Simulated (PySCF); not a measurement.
Species: C5H8Cl2Si.
Geometry (GFN2-xTB, Å), atoms numbered from 1 in this order:
```xyz
16
C5H8Cl2Si angstrom
C     -2.6518    0.6141   -0.7612
C     -2.3168   -0.6522    0.0295
C     -0.8937   -0.7554    0.2650
C      0.2986   -0.8039    0.4448
Si     2.1200   -0.8742    0.6770
C      2.7391    0.8794    0.1501
Cl     2.2771    1.2091   -1.5338
Cl     4.5085    0.9583    0.3066
H     -3.7236    0.6721   -0.9383
H     -2.1375    0.6092   -1.7193
H     -2.3409    1.4989   -0.2105
H     -2.6460   -1.5364   -0.5242
H     -2.8340   -0.6411    0.9935
H      2.7616   -1.8356   -0.2147
H      2.4926   -1.0335    2.0830
H      2.3392    1.7001    0.7436
```

Computed at PBE0/pcSseg-1 (PySCF, non-relativistic), with Q(35Cl) = −0.0817 b: Cl7, 35Cl (I = 3/2): χzz = -78.97 MHz, η = 0.041; Cl8, 35Cl (I = 3/2): χzz = -77.66 MHz, η = 0.052.

(1) Where would the pure quadrupole (NQR) lines of 35Cl at Cl7 fall for the rigid, isolated species?

(2) Where would the pure quadrupole (NQR) lines of 35Cl at Cl8 fall for the rigid, isolated species?

(3) Apply the simplest Townes–Dailey estimate (no s hybridisation, no π bonding), ionic character = 1 − χzz/χ0, where χ0 is the coupling for one missing p electron along the bond: −109.74 MHz for 35Cl.

Results:

(1) From ν = (|χ|/2)√(1 + η²/3): ν = 39.50 MHz (alkyl chlorine). For 37Cl the ratio of quadrupole moments, 0.7881, gives 31.13 MHz.

(2) From ν = (|χ|/2)√(1 + η²/3): ν = 38.85 MHz (alkyl chlorine). For 37Cl the ratio of quadrupole moments, 0.7881, gives 30.61 MHz.

(3) Cl7 on C6: 1 − (-78.97)/(-109.74) = 0.28; Cl8 on C6: 1 − (-77.66)/(-109.74) = 0.29. In this model a purely covalent bond gives χ0 and a free halide ion gives zero; s hybridisation or π bonding, where present, is counted here as ionic character.

In a crystal, neighbours and librations shift these lines. GFN2-xTB bond lengths can be off by several hundredths of an ångström, more for odd bonds, and the gradients follow them. A larger basis could move these couplings by a tenth or more.

One conformer stands for the species.

Run time: the PBE0/pcSseg-1 NMR shielding run behind this (16 atoms in its input) took 58 s of wall time on one thread of Arm Neoverse N1, with a peak memory of 0.87 GiB. The host was shared, so the time is rough.
